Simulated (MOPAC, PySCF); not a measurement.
CBrF$_{3}$, SMILES `FC(F)(Br)F`, neutral singlet in the gas phase. 

Cartesian coordinates (Å):
SMILES: FC(F)(F)Br
```xyz
5

F     -0.4574    -1.0625    -0.7683
C     -0.0892    -0.0434     0.0013
F     -0.6186    -0.2073     1.2093
F     -0.5627     1.0823    -0.5231
Br     1.8544     0.0372     0.1238
```
Charge 0, multiplicity 1.

All levels are single points at this geometry (B3LYP-D3(BJ)/def2-TZVP); Pople sets use spherical d functions. Orbital energies aren't observables, and empty levels follow the basis.

| level | HOMO (eV) | LUMO (eV) | gap (eV) | dipole (D) | vertical IE, Delta-SCF (eV) |
|---|---|---|---|---|---|
| B3LYP-D3(BJ)/def2-TZVP in PySCF | -8.93 | -1.41 | 7.52 | 0.44 | – |
| PBE-D3(BJ)/def2-TZVP in PySCF | -7.76 | -2.07 | 5.69 | 0.25 | – |
| B3LYP/3-21G in PySCF | -8.43 | -0.72 | 7.71 | 0.26 | – |
| B3LYP/6-31G* in PySCF | -8.68 | -1.17 | 7.51 | 0.11 | 11.75 |
| B3LYP/LANL2DZ in PySCF | -9.16 | -1.70 | 7.46 | 0.84 | – |
| BP86/6-31G* in PySCF | -7.61 | -1.94 | 5.66 | 0.10 | – |
| PBE/6-31G* in PySCF | -7.49 | -1.82 | 5.68 | 0.12 | 11.43 |
| HF/6-31G* in PySCF | -12.36 | 2.95 | 15.31 | 0.53 | 11.05 |
| HF/STO-3G in PySCF | -9.43 | 8.15 | 17.57 | 0.50 | – |
| AM1 in MOPAC | -12.20 | -1.38 | 10.82 | 0.42 | – |
| PM3 in MOPAC | -12.22 | -2.02 | 10.19 | 0.75 | – |
| PM6 in MOPAC | -11.89 | -1.84 | 10.04 | 0.55 | – |
| PM7 in MOPAC | -11.45 | -1.33 | 10.12 | 0.63 | – |
